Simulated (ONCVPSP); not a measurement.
What one change does to a pseudopotential (At, ONCV)

At (Z = 85), optimised norm-conserving Vanderbilt (ONCV), made with ONCVPSP 4.0.1 (PBE, fully relativistic). Core [Xe] 4f14, reference 5d10 6s2 6p3 (charge +2). Waves: 6s: rc 1.65 bohr, ncon 4, nbas 8, qcut 3.5 1/bohr, 3 projectors, debl 3.1 Ha; 6p: rc 1.85 bohr, ncon 3, nbas 6, qcut 4.6 1/bohr, 2 projectors, debl 3.6 Ha; 5d: rc 1.30 bohr, ncon 3, nbas 8, qcut 12 1/bohr, 3 projectors, debl 0.3 Ha. Local part: polynomial inside 1.15 bohr (lpopt 5, dvloc0 6 Ha). Core correction: none.

Open shells are filled in proportion to 2j + 1.

In the d channel the program set the typed energies aside and used -2.090, 0.250, 0.550 Ha (j = l + 1/2; the other j can differ).

Change: all radii scaled by about 1.28 (s 2.10, p 2.36, d 1.66 bohr); local potential polynomial inside 1.46 bohr (lpopt 5, dvloc0 6 Ha).

Cutoffs: the cutoffs (Ha) at which the residual kinetic energy of the hardest occupied pseudo-wave falls to 1 and 0.1 mHa per electron; they do not see the model core or the augmentation charge, which bear on the density cutoff. Errors are all-electron minus pseudo energies relative to the spin-unpolarised reference configuration.

Question: What does the change do?

Answer: The potential gets neither clearly harder nor softer (30 Ha and 49 Ha → 31 Ha and 38 Ha); the bound ghosts move from s to d; the lowest positive-energy flag moves from p1/2 at 56.1 eV to p3/2 at 123.6 eV; of the 4 tests that both files solve, the error grows in 0 and shrinks in 3 by more than 15 % and 0.3 meV (median size 5.3 → 2.0 meV). That the errors move this way runs against the usual rule that smaller radii transfer better.

| quantity | base | changed |
| --- | --- | --- |
| cutoff, loose | 30 Ha | 31 Ha |
| cutoff, tight | 49 Ha | 38 Ha |
| loose cutoff by channel | s 16 Ha, p 9.2 Ha, d 30 Ha | s 19 Ha, p 7.7 Ha, d 31 Ha |
| bound ghosts | s | d5/2 |
| GHOST(+) flags under 300 eV | p1/2 at 56.1 eV, s at 73.1 eV | p3/2 at 123.6 eV, s at 170.4 eV |
| error for 5d10 6s2 6p5, meV [ΔE -29.63 eV] | +7.7 | +2.0 |
| error for 5d10 6s2 6p4, meV [ΔE -18.94 eV] | +2.9 | +0.6 |
| error for 5d10 6s2 6p2, meV [ΔE 27.89 eV] | +2.6 | +2.0 |
| error for 5d9 6s2 6p5, meV [ΔE 16.47 eV] | -272 | -234 |

 A true bound ghost makes a file unfit for plane-wave use even where its test errors are small: the radial tests pick states by their node count and pass the ghost by.

Cost: of two timed runs behind this, the shorter took 12 s of wall time and the longer 15 s, on one thread (processor not recorded).
